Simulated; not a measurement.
Values are calculated unless marked as measured or tabulated.
Ba, configuration [Kr] 4d10 5s2 5p5.5 6s2 5d0.5 (fractional occupations, a model configuration). Code: a radial shooting solver on a logarithmic mesh with Libxc functionals. Model: Dirac Kohn-Sham, PBE, spin-unpolarised, spherical densities, finite nucleus; open shells fill j = l - 1/2 first; Fermi nuclear charge, rms radius 4.8378 fm.

Unscreened Slater integrals over Kohn-Sham orbitals (eV). Large and small components are both included. Empty in this configuration: 5d5/2.

| integral | value |
|---|---|
| F0(5d3/2,5d3/2) | 7.5377 |
| F2(5d3/2,5d3/2) | 3.7419 |
| F0(5d3/2,6s1/2) | 5.9700 |
| G2(5d3/2,6s1/2) | 1.9904 |
| F0(5d3/2,5p3/2) | 9.1894 |
| F2(5d3/2,5p3/2) | 4.0946 |
| G1(5d3/2,5p3/2) | 4.5932 |
| G3(5d3/2,5p3/2) | 2.8074 |
| F0(5d3/2,5p1/2) | 9.2831 |
| G1(5d3/2,5p1/2) | 4.3248 |
| F0(5d3/2,5d5/2) | 7.4533 |
| F2(5d3/2,5d5/2) | 3.6955 |
| G2(5d3/2,5d5/2) | 3.6944 |
| G4(5d3/2,5d5/2) | 2.3809 |
| F0(6s1/2,6s1/2) | 5.2712 |
| F0(6s1/2,5p3/2) | 6.5675 |
| G1(6s1/2,5p3/2) | 0.49718 |
| F0(6s1/2,5p1/2) | 6.5969 |
| G1(6s1/2,5p1/2) | 0.43410 |
| F0(6s1/2,5d5/2) | 5.9329 |
| G2(6s1/2,5d5/2) | 2.0431 |
| F0(5p3/2,5p3/2) | 12.699 |
| F2(5p3/2,5p3/2) | 6.8401 |
| F0(5p3/2,5p1/2) | 12.971 |
| G2(5p3/2,5p1/2) | 6.9497 |
| F0(5p3/2,5d5/2) | 9.0385 |
| F2(5p3/2,5d5/2) | 3.9698 |
| G1(5p3/2,5d5/2) | 4.3895 |
| G3(5p3/2,5d5/2) | 2.6835 |
| F0(5p1/2,5p1/2) | 13.267 |
| F0(5p1/2,5d5/2) | 9.1271 |
| G3(5p1/2,5d5/2) | 2.5264 |
| F0(5d5/2,5d5/2) | 7.3716 |
| F2(5d5/2,5d5/2) | 3.6525 |
| F4(5d5/2,5d5/2) | 2.3525 |

Run time: the run behind this took 0.18 s on one thread (processor not recorded).
